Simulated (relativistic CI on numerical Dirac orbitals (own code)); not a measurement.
## Inner-shell lines of Sn XXXIV

Method of calculation: Dirac-Coulomb-Breit CI, KLI orbitals optimised for each configuration, a model potential for QED, unscaled Slater integrals (own radial code, finite nucleus).

Configuration list (outside the closed core 1s2 2s2): 2p⁶3s²3p⁵, 2p⁵3s²3p⁵3d, 2p⁵3s²3p⁵4s, 2p⁵3s²3p⁵4d, 2p⁵3s3p⁶4d, 2p⁵3s3p⁶4s, 2p⁶3s3p⁶. Levels of other configurations are missing.

The table holds the strongest lines. The upper levels have an inner-shell vacancy. Auger decay, open to those above the ionisation limit, is not computed, and radiative decays to configurations outside the model are missing too. Absolute energies can be off by a few tenths of a per cent, so close lines can change order. LS names give the leading component, which can be well under half, for lower levels too. Brackets number the levels in order of energy.

```tsv
λ (Å)	Upper	Lower	A (s⁻¹)	gA (s⁻¹)
3.37724	2p⁵3s²3p⁵3d ²S1/2 [41]	2p⁶3s²3p⁵ ²P°1/2 [2]	7.77e+13	1.55e+14
3.37524	2p⁵3s²3p⁵3d ²D5/2 [25]	2p⁶3s²3p⁵ ²P°3/2 [1]	1.68e+14	1.01e+15
3.37101	2p⁵3s²3p⁵3d ²P3/2 [43]	2p⁶3s²3p⁵ ²P°1/2 [2]	7.62e+13	3.05e+14
3.3703	2p⁵3s²3p⁵3d ⁴P1/2 [26]	2p⁶3s²3p⁵ ²P°3/2 [1]	2.46e+14	4.92e+14
3.36837	2p⁵3s²3p⁵3d ⁴D3/2 [27]	2p⁶3s²3p⁵ ²P°3/2 [1]	1.28e+14	5.12e+14
3.36409	2p⁵3s²3p⁵3d ²P3/2 [29]	2p⁶3s²3p⁵ ²P°3/2 [1]	2.38e+14	9.51e+14
3.36363	2p⁵3s²3p⁵3d ²D3/2 [44]	2p⁶3s²3p⁵ ²P°1/2 [2]	3.15e+14	1.26e+15
3.36358	2p⁵3s²3p⁵3d ²P1/2 [45]	2p⁶3s²3p⁵ ²P°1/2 [2]	3.16e+14	6.33e+14
3.36251	2p⁵3s²3p⁵3d ²D5/2 [30]	2p⁶3s²3p⁵ ²P°3/2 [1]	2.09e+14	1.25e+15
3.21154	2p⁵3s²3p⁵3d ²P1/2 [60]	2p⁶3s²3p⁵ ²P°1/2 [2]	6.75e+13	1.35e+14
3.19079	2p⁵3s²3p⁵3d ⁴P1/2 [50]	2p⁶3s²3p⁵ ²P°3/2 [1]	2.39e+14	4.79e+14
3.18838	2p⁵3s²3p⁵3d ⁴P3/2 [52]	2p⁶3s²3p⁵ ²P°3/2 [1]	4.16e+13	1.66e+14
3.18616	2p⁵3s²3p⁵3d ²D5/2 [54]	2p⁶3s²3p⁵ ²P°3/2 [1]	2.98e+13	1.79e+14
3.18448	2p⁵3s²3p⁵3d ²D3/2 [65]	2p⁶3s²3p⁵ ²P°1/2 [2]	2.45e+14	9.80e+14
3.18418	2p⁵3s²3p⁵3d ²D5/2 [55]	2p⁶3s²3p⁵ ²P°3/2 [1]	2.18e+14	1.31e+15
3.18316	2p⁵3s²3p⁵3d ²D3/2 [56]	2p⁶3s²3p⁵ ²P°3/2 [1]	2.04e+14	8.18e+14
3.18083	2p⁵3s²3p⁵3d ²D5/2 [57]	2p⁶3s²3p⁵ ²P°3/2 [1]	2.28e+13	1.37e+14
3.16874	2p⁵3s²3p⁵3d ²P1/2 [68]	2p⁶3s²3p⁵ ²P°1/2 [2]	2.14e+14	4.27e+14
2.69247	2p⁵3s²3p⁵4d ²D5/2 [93]	2p⁶3s²3p⁵ ²P°3/2 [1]	4.95e+13	2.97e+14
2.69141	2p⁵3s²3p⁵4d ²S1/2 [94]	2p⁶3s²3p⁵ ²P°3/2 [1]	9.31e+13	1.86e+14
2.69122	2p⁵3s²3p⁵4d ²P3/2 [95]	2p⁶3s²3p⁵ ²P°3/2 [1]	6.34e+13	2.54e+14
2.68781	2p⁵3s3p⁶4d ²P°1/2 [146]	2p⁶3s3p⁶ ²S1/2 [3]	1.31e+14	2.62e+14
2.68643	2p⁵3s3p⁶4d ²P°3/2 [147]	2p⁶3s3p⁶ ²S1/2 [3]	1.25e+14	5.01e+14
2.68426	2p⁵3s²3p⁵4d ²D3/2 [124]	2p⁶3s²3p⁵ ²P°1/2 [2]	1.45e+14	5.79e+14
2.68422	2p⁵3s²3p⁵4d ²P1/2 [125]	2p⁶3s²3p⁵ ²P°1/2 [2]	1.49e+14	2.99e+14
2.68311	2p⁵3s²3p⁵4d ²D3/2 [103]	2p⁶3s²3p⁵ ²P°3/2 [1]	5.83e+13	2.33e+14
2.6826	2p⁵3s²3p⁵4d ²D5/2 [104]	2p⁶3s²3p⁵ ²P°3/2 [1]	6.98e+13	4.19e+14
2.56552	2p⁵3s²3p⁵4d ²D3/2 [166]	2p⁶3s²3p⁵ ²P°1/2 [2]	4.75e+13	1.90e+14
2.56413	2p⁵3s²3p⁵4d ²P1/2 [170]	2p⁶3s²3p⁵ ²P°1/2 [2]	8.59e+13	1.72e+14
2.56236	2p⁵3s3p⁶4d ⁴D°3/2 [177]	2p⁶3s3p⁶ ²S1/2 [3]	5.95e+13	2.38e+14
2.56213	2p⁵3s3p⁶4d ⁴D°1/2 [178]	2p⁶3s3p⁶ ²S1/2 [3]	7.85e+13	1.57e+14
2.5605	2p⁵3s²3p⁵4d ²D5/2 [155]	2p⁶3s²3p⁵ ²P°3/2 [1]	4.06e+13	2.44e+14
2.55983	2p⁵3s²3p⁵4d ²F5/2 [158]	2p⁶3s²3p⁵ ²P°3/2 [1]	3.00e+13	1.80e+14
2.5588	2p⁵3s²3p⁵4d ²D3/2 [161]	2p⁶3s²3p⁵ ²P°3/2 [1]	4.00e+13	1.60e+14
2.55348	2p⁵3s²3p⁵4d ²D3/2 [172]	2p⁶3s²3p⁵ ²P°1/2 [2]	3.64e+13	1.46e+14
```

Run time: the run behind this took 0.31 s (wall time) on one thread (processor not recorded).
